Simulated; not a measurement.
Reactions of CH6GeO2 (`O[CH2][GeH2][OH]`).

Program: an electronic-structure code. Geometries: PBE0-D4/def2-TZVP. ΔE: electronic, gas phase. CBS: MP2 limit from def2 TZ/QZ plus the TZ coupled-cluster correction, frozen cores. This one scheme is used for every species. DFT in def2-TZVPP. B3LYP here is the variant with VWN-RPA as its local correlation; programs differ in this. For Ge outer-core shells are correlated without core-valence functions, which leaves a few kJ/mol of doubt a bond. Scalar relativity is left out up to krypton. Each species was taken in one conformer, which may not be the lowest.

```json
{"reaction": "`O[CH2][GeH2][OH]` → `C[O][GeH2][OH]`", "CCSD(T)/CBS(def2) (kJ/mol)": "-60"}
{"reaction": "`O[CH2][GeH2][OH]` → CH₃OH + `[OH][GeH]`", "CCSD(T)/CBS(def2) (kJ/mol)": "78"}
{"reaction": "`O[CH2][GeH2][OH]` + SiH₄ → `O[CH2][GeH2][SiH3]` + H₂O", "CCSD(T)/CBS(def2) (kJ/mol)": "?"}
{"reaction": "`O[CH2][GeH2][OH]` + H₂S → `[OH][GeH2][SH]` + CH₃OH", "CCSD(T)/CBS(def2) (kJ/mol)": "-77"}
```

Problem. Fill in the missing values. (Best estimate.)

Solution. The program gave: `O[CH2][GeH2][OH]` + SiH₄ → `O[CH2][GeH2][SiH3]` + H₂O: +6.3 kJ/mol.

Largest T1 diagnostic: 0.016, for `[OH][GeH]`.

Wall times of runs on species here (3 to 12 atoms): PBE0-D4/def2-TZVPP single point (9 runs), 0.2 to 4 s each; PBE0-D4/def2-TZVP vibrational analysis (8 runs), 0.8 to 94 s each. They ran on 2 to 4 threads of various AMD EPYC and Arm Neoverse processors (where recorded). Some hosts were shared, and the program was a development build.
